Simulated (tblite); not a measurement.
N-acetylpyrrolidine, C6H11NO.
Atom-mapped SMILES: `[CH3:1][C:2](=[O:3])[N:4]1[CH2:5][CH2:6][CH2:7][CH2:8]1` (hydrogens: H9, H10, H11 on C1; H12, H13 on C5; H14, H15 on C6; H16, H17 on C7; H18, H19 on C8)

Computed with GFN2-xTB (tblite), gas phase: Langevin dynamics at 400 K from the optimised GFN2-xTB geometry, time step 0.5 fs, friction 0.01 fs⁻¹, 2000 steps.

Start geometry:
```
atom  x, y, z in Å
C1      2.558    0.656   -0.040
C2      1.643   -0.532    0.172
O3      2.053   -1.647    0.437
N4      0.324   -0.275    0.052
C5     -0.659   -1.337    0.191
C6     -1.909   -0.767   -0.469
C7     -1.790    0.724   -0.160
C8     -0.291    0.986   -0.306
H9      2.374    1.414    0.719
H10     3.588    0.320    0.038
H11     2.393    1.096   -1.020
H12    -0.830   -1.546    1.253
H13    -0.284   -2.249   -0.278
H14    -2.822   -1.209   -0.077
H15    -1.876   -0.931   -1.547
H16    -2.384    1.345   -0.827
H17    -2.104    0.916    0.867
H18     0.052    1.794    0.347
H19    -0.044    1.253   -1.342
```

The statistics below take the 31 frames saved every 25 fs from 250 to 1000 fs; their kinetic temperature (all 3N coordinates) averages 408 K.

Problem. How do the bond lengths spread?

Solution. 
```json
{"bond": "C1–C2", "start (Å)": "1.514", "mean (Å)": "1.520", "standard deviation (Å)": "0.041", "shortest (Å)": "1.442", "longest (Å)": "1.613"}
{"bond": "C2=O3", "start (Å)": "1.217", "mean (Å)": "1.222", "standard deviation (Å)": "0.023", "shortest (Å)": "1.176", "longest (Å)": "1.260"}
{"bond": "C2–N4", "start (Å)": "1.349", "mean (Å)": "1.386", "standard deviation (Å)": "0.036", "shortest (Å)": "1.313", "longest (Å)": "1.478"}
{"bond": "N4–C5", "start (Å)": "1.454", "mean (Å)": "1.455", "standard deviation (Å)": "0.035", "shortest (Å)": "1.366", "longest (Å)": "1.554"}
{"bond": "C5–C6", "start (Å)": "1.524", "mean (Å)": "1.533", "standard deviation (Å)": "0.039", "shortest (Å)": "1.441", "longest (Å)": "1.629"}
{"bond": "C6–C7", "start (Å)": "1.528", "mean (Å)": "1.528", "standard deviation (Å)": "0.027", "shortest (Å)": "1.485", "longest (Å)": "1.605"}
{"bond": "C7–C8", "start (Å)": "1.529", "mean (Å)": "1.540", "standard deviation (Å)": "0.038", "shortest (Å)": "1.477", "longest (Å)": "1.610"}
{"bond": "N4–C8", "start (Å)": "1.448", "mean (Å)": "1.443", "standard deviation (Å)": "0.033", "shortest (Å)": "1.381", "longest (Å)": "1.532"}
{"bond": "C1–H9", "start (Å)": "1.088", "mean (Å)": "1.088", "standard deviation (Å)": "0.024", "shortest (Å)": "1.025", "longest (Å)": "1.147"}
{"bond": "C1–H10", "start (Å)": "1.086", "mean (Å)": "1.092", "standard deviation (Å)": "0.032", "shortest (Å)": "1.034", "longest (Å)": "1.165"}
{"bond": "C1–H11", "start (Å)": "1.088", "mean (Å)": "1.090", "standard deviation (Å)": "0.041", "shortest (Å)": "1.021", "longest (Å)": "1.195"}
{"bond": "C5–H12", "start (Å)": "1.096", "mean (Å)": "1.107", "standard deviation (Å)": "0.035", "shortest (Å)": "1.040", "longest (Å)": "1.203"}
{"bond": "C5–H13", "start (Å)": "1.091", "mean (Å)": "1.093", "standard deviation (Å)": "0.030", "shortest (Å)": "1.039", "longest (Å)": "1.162"}
{"bond": "C6–H14", "start (Å)": "1.087", "mean (Å)": "1.098", "standard deviation (Å)": "0.038", "shortest (Å)": "1.040", "longest (Å)": "1.173"}
{"bond": "C6–H15", "start (Å)": "1.091", "mean (Å)": "1.098", "standard deviation (Å)": "0.040", "shortest (Å)": "1.024", "longest (Å)": "1.195"}
{"bond": "C7–H16", "start (Å)": "1.088", "mean (Å)": "1.092", "standard deviation (Å)": "0.036", "shortest (Å)": "1.001", "longest (Å)": "1.174"}
{"bond": "C7–H17", "start (Å)": "1.090", "mean (Å)": "1.093", "standard deviation (Å)": "0.024", "shortest (Å)": "1.043", "longest (Å)": "1.142"}
{"bond": "C8–H18", "start (Å)": "1.093", "mean (Å)": "1.097", "standard deviation (Å)": "0.037", "shortest (Å)": "1.012", "longest (Å)": "1.173"}
{"bond": "C8–H19", "start (Å)": "1.098", "mean (Å)": "1.103", "standard deviation (Å)": "0.046", "shortest (Å)": "1.006", "longest (Å)": "1.196"}
```

Problem. Give the same statistics for bond angles, one of each kind among heavy atoms.

Solution. 
| angle | start (°) | mean (°) | standard deviation (°) | smallest (°) | largest (°) |
| --- | --- | --- | --- | --- | --- |
| C1–C2–O3 | 123.1 | 123.4 | 3.6 | 114.2 | 129.5 |
| C1–C2–N4 | 115.4 | 116.1 | 3.6 | 109.2 | 123.6 |
| O3–C2–N4 | 121.5 | 120.1 | 3.6 | 112.8 | 126.4 |
| C2–N4–C5 | 120.9 | 119.9 | 3.7 | 109.2 | 125.9 |
| C2–N4–C8 | 127.1 | 125.8 | 4.4 | 117.9 | 137.9 |
| C5–N4–C8 | 111.9 | 112.2 | 2.7 | 106.9 | 118.5 |
| N4–C5–C6 | 103.9 | 103.6 | 2.7 | 99.2 | 109.1 |
| C5–C6–C7 | 102.3 | 102.7 | 2.8 | 96.2 | 107.9 |
| C6–C7–C8 | 103.0 | 103.0 | 3.0 | 95.8 | 110.5 |

Problem. Follow the torsion C1–C2–N4–C5 through every second one of these frames.

Solution. 
```json
{"t (fs)": "250", "C1–C2–N4–C5 (°)": "177"}
{"t (fs)": "300", "C1–C2–N4–C5 (°)": "175"}
{"t (fs)": "350", "C1–C2–N4–C5 (°)": "175"}
{"t (fs)": "400", "C1–C2–N4–C5 (°)": "161"}
{"t (fs)": "450", "C1–C2–N4–C5 (°)": "169"}
{"t (fs)": "500", "C1–C2–N4–C5 (°)": "-172"}
{"t (fs)": "550", "C1–C2–N4–C5 (°)": "-173"}
{"t (fs)": "600", "C1–C2–N4–C5 (°)": "171"}
{"t (fs)": "650", "C1–C2–N4–C5 (°)": "164"}
{"t (fs)": "700", "C1–C2–N4–C5 (°)": "-167"}
{"t (fs)": "750", "C1–C2–N4–C5 (°)": "-170"}
{"t (fs)": "800", "C1–C2–N4–C5 (°)": "-175"}
{"t (fs)": "850", "C1–C2–N4–C5 (°)": "179"}
{"t (fs)": "900", "C1–C2–N4–C5 (°)": "173"}
{"t (fs)": "950", "C1–C2–N4–C5 (°)": "172"}
{"t (fs)": "1000", "C1–C2–N4–C5 (°)": "-173"}
```

Largest departure from the start value over all these frames: C1–C2–N4–C5 28° (start 178°).

Problem. How widely does the potential energy scatter, against a harmonic estimate?

Solution. Mean 0.90 eV above the start, standard deviation 0.155 eV, range 0.63 to 1.24 eV. For 51 classical harmonic modes at 400 K the canonical values are 51kT/2 = 0.88 eV and kT·√(51/2) = 0.174 eV.

The run is classical and short, so these are rough statistics of one trajectory.

The cost below is that of the whole dynamics run. Hardware: one thread of an Intel Xeon Platinum 8488C, shared host with 96 logical CPUs at a one-minute load of 106. Cost: 25 s wall, 0.18 GiB resident at most.
